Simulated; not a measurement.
The mean radii <r> (bohr) of the occupied orbitals of an atom or ion are listed with their occupations. Method: scalar-relativistic Kohn-Sham, PBEsol, spin-polarised, spherical densities, finite nucleus; Fermi nuclear charge, rms radius of each element as measured or else 0.836 A^(1/3) + 0.57 fm; computed with a radial shooting solver on a logarithmic mesh with Libxc functionals.

orbital  occ.      <r>
1s          2  0.01143
2s          2  0.04792
2p          6  0.04634
3s          2   0.1241
3p          6   0.1312
3d         10   0.1202
4s          2   0.2659
4p          6   0.2918
4d         10   0.3013
4f         14   0.2897
5s          2   0.5352
5p          6   0.6103
5d         10   0.7020
6s          2    1.171
6p          6    1.483
5f         14   0.9819

Name the element and its charge. Open shells, if any, are filled with parallel spins first.

Answer. Z = 103, lawrencium, charge +3: Lr3+ in [Rn] 5f14. The 1s radius gives Z: for a bare nucleus <r> = (2 gamma + 1)/(2Z) with gamma = sqrt(1 - (Z/c)^2), 0.01126 bohr for Z = 103, and screening makes it slightly larger (0.01143 here). The occupations add up to 100, and the charge is Z minus that.

Cost: the run behind this took 0.33 s (wall time) on one thread (processor not recorded).
